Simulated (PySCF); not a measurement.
Calculation: PySCF with ωB97X-D3(BJ)/def2-SVPD // PBE0-D3(BJ)/def2-SVP. Gas-phase values, no solvent. 

Reference species: NB11H12 (neutral, multiplicity 1).

| Item | Result |
|---|---|
| HOMO | -11.45 eV |
| HOMO–LUMO gap | 12.25 eV |
| dipole moment | 4.62 D |

After one change: the HOMO goes up by 0.49 eV; the HOMO–LUMO gap falls by 1.35 eV; the dipole moment decreases by 1.70 D.

**Question.** Name the change that produced these shifts. The new species is one of these.
(A) SeB11H11
(B) SB11H11
(C) ortho-P2B10H10
(D) TeB11H11

**Answer.** C, ortho-P2B10H10
